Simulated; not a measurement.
The structure below was handed to an optimiser as a first guess. Ge2Te2, start arrangement: rhombus, atoms in the order Ge-Te-Ge-Te.

```xyz
4

Ge     0.0000     1.3020     0.0000
Te     2.2655     0.0000     0.0000
Ge     0.0000    -1.3020     0.0000
Te    -2.2655     0.0000     0.0000
```
Charge 0, spin multiplicity 1.

Method: PBE0-D3(BJ)/def2-TZVP with def2 ECPs, restricted.

After 5 energy evaluations the energy has fallen by 0.51 eV and the atoms rearrange to a network that is planar, 4 bonds (2 Ge with 2 neighbours, 2 Te with 2 neighbours). Against the start: No longer counted as bonds: Ge1–Ge3 (2.60 → 3.40 Å). The end point (D2h): first-order saddle, 82i cm⁻¹. The lowest imaginary mode moves mainly Ge1, Ge3, Te2, Te4. The symmetry of the start probably held the run here.
Displaced along the imaginary mode, the structure relaxes by a further 0.255 eV and now the bonds are those of the previous point: three-dimensional, 4 bonds (2 Ge with 2 neighbours, 2 Te with 2 neighbours) (now against before: another conformation, Ge–Te–Ge–Te torsions 32° against 0°). The end point (C2v): minimum.

Final geometry:
```xyz
4

Ge     0.0000     1.5655     0.4038
Te     1.9452     0.0000    -0.3177
Ge     0.0000    -1.5655     0.4038
Te    -1.9452     0.0000    -0.3177
```

Spin–orbit coupling is left out, which matters for heavy atoms. The multiplicity was held at 1; other spin states were not compared, and one may lie lower. Bonds are judged by distance (1.2 times the sum of covalent radii, 1.32 for bridging hydrogen, 1.5 where pieces are held stiffly; atoms across a flat four-ring of two O, N, S or halogen bridges, and doubly bridged s-block atoms, are not joined).
